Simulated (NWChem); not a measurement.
```tsv
	SMILES	formula	geometry optimised at
A	FBBr	BHBrF	PBE0/def2-SVP
B	CN(C)[SiH]	C2H7NSi, singlet	PBE0/def2-SVP
C	[SH][Al]([Cl])[Cl]	AlHSCl2	PBE0/def2-SVP
D	[SiH3][GaH2]	GaSiH5	PBE0/def2-SVP
```

### Question
Rank by dipole moment, lowest first, as NWChem gives it at r2SCAN/def2-SVP. Flexible species stand in one conformer each, which need not be the lowest.

### Answer
D (0.18 D), A (0.60 D), C (1.23 D), B (2.59 D)
